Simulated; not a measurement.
All-electron atom: Np14+ in [Xe] 4f14 5d10 6s1. All-electron calculation, Dirac Kohn-Sham, PBE, spin-unpolarised, spherical densities, finite nucleus; Fermi nuclear charge, rms radius 5.7436 fm. Program: a radial shooting solver on a logarithmic mesh with Libxc functionals.

Normalised radial functions P(r) = r R(r) (large component), r in bohr:

r,5s1/2,6s1/2,6p3/2
0.001463,0.1941,0.1055,0.0036
0.001952,0.2260,0.1228,0.0060
0.002582,0.2564,0.1393,0.0098
0.003444,0.2829,0.1537,0.0162
0.004593,0.2978,0.1617,0.0263
0.006127,0.2913,0.1582,0.0420
0.008106,0.2526,0.1371,0.0645
0.01081,0.1671,0.0905,0.0968
0.01442,0.0280,0.0149,0.1384
0.01908,-0.1496,-0.0817,0.1833
0.02545,-0.3360,-0.1828,0.2207
0.03394,-0.4446,-0.2412,0.2241
0.04527,-0.3691,-0.1990,0.1605
0.0599,-0.0635,-0.0316,0.0161
0.07989,0.3833,0.2110,-0.1828
0.1066,0.6325,0.3409,-0.3113
0.141,0.3418,0.1717,-0.2177
0.188,-0.4197,-0.2461,0.1207
0.2508,-0.8983,-0.4711,0.4219
0.3345,-0.3657,-0.1064,0.2837
0.4426,0.7945,0.5181,-0.2624
0.5903,1.5082,0.6004,-0.6383
0.7873,1.2151,-0.1743,-0.2477
1.042,0.5451,-0.9859,0.5985
1.389,0.1261,-1.0386,1.0506
1.853,0.0134,-0.5107,0.7352
2.472,0.0005,-0.1147,0.2376
3.27,0.0000,-0.0108,0.0337
4.362,0.0000,-0.0003,0.0015

5s1/2: eigenvalue -551.82 eV, 4 radial nodes at r = 0.0151, 0.0625, 0.162, 0.367 bohr, <r> = 0.648 bohr, 90 % of the charge inside 0.912 bohr. 6s1/2: eigenvalue -247.00 eV, 5 radial nodes at r = 0.0151, 0.0623, 0.160, 0.351, 0.748 bohr, <r> = 1.25 bohr, 90 % of the charge inside 1.73 bohr. 6p3/2 (empty): eigenvalue -204.93 eV, 4 radial nodes at r = 0.0614, 0.172, 0.391, 0.858 bohr, <r> = 1.43 bohr, 90 % of the charge inside 1.97 bohr.

The run behind this needed 0.18 s of wall time on one thread (processor not recorded).
